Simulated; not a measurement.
Reactions of `[CH3][Ge]([F])([F])[Cl]`.

Gas-phase electronic energies from the program, PBE0-D4/def2-TZVP geometries. CBS: MP2 limit from def2 TZ/QZ plus the TZ coupled-cluster correction, frozen cores. This one scheme is used for every species. DFT in def2-TZVPP. def2 core potentials past Kr. For Br, Cd, Ge, Se outer-core shells are correlated without core-valence functions, which leaves a few kJ/mol of doubt a bond. Scalar relativity is left out up to krypton. Each species was taken in one conformer, which may not be the lowest. Close contacts that the SMILES don't draw, and that count in the energies: S···B 2.15 Å in `CBCS`.

| reaction | r2SCAN-D4 (kcal/mol) | HF/CBS(def2) (kcal/mol) | CCSD(T)/CBS(def2) (kcal/mol) |
| --- | --- | --- | --- |
| `[CH3][Ge]([F])([F])[Cl]` + H₂O → `[CH3][Ge]([OH])([F])[Cl]` + H–F | 6.1 | 7.4 | 4.8 |
| `[CH3][Ge]([F])([F])[Cl]` + `CBCS` → `CBCSC` + `[F][GeH]([F])[Cl]` | 18.8 | 10.3 | 18.2 |
| `[CH3][Ge]([F])([F])[Cl]` → `[F][Ge][F]` + `CCl` | 47.1 | 44.6 | 44.4 |
| `[CH3][Ge]([F])([F])[Cl]` + H₂S → `[F][Ge]([F])([SH])[Cl]` + CH₄ | -10.4 | -8.7 | -8.4 |
| `[CH3][Ge]([F])([F])[Cl]` + H₂O → `[CH3][Ge]([OH])([F])[F]` + HCl | 6.7 | 5.6 | 6.4 |
| `[CH3][Ge]([F])([F])[Cl]` + HBr → `[F][Ge]([F])([Cl])[Br]` + CH₄ | -15.7 | -16.1 | -13.7 |
| `[CH3][Ge]([F])([F])[Cl]` + CH₄ → `[CH3][Ge]([CH3])([F])[Cl]` + H–F | 19.8 | 23.2 | 16.1 |
| `[CH3][Ge]([F])([F])[Cl]` + H₂Se → `[F][Ge]([F])([Cl])[SeH]` + CH₄ | -12.9 | -11.0 | -11.2 |
| `[CH3][Ge]([F])([F])[Cl]` + `[OH][Cd][F]` → `[CH3][Ge]([OH])([F])[Cl]` + `[F][Cd][F]` | -0.6 | -3.3 | -1.1 |
| `[CH3][Ge]([F])([F])[Cl]` + H–F → `[CH3][Ge]([F])([F])[F]` + HCl | 0.7 | -1.7 | 1.7 |

Largest T1 diagnostic: 0.018, for `[F][Cd][F]`.

Wall-clock times of runs on species here (2 to 14 atoms): PBE0-D4/def2-TZVPP single point (22 runs), 0.15 to 12 s each on 2 to 4 threads; PBE0-D4/def2-TZVP vibrational analysis (21 runs), 0.8 s to 3.9 min each on 2 to 4 threads, plus one NVIDIA H100 GPU for one of the runs. They ran on various AMD EPYC and Arm Neoverse processors (where recorded). Some hosts and some GPUs were shared, so the times are rough. The program was a development build.
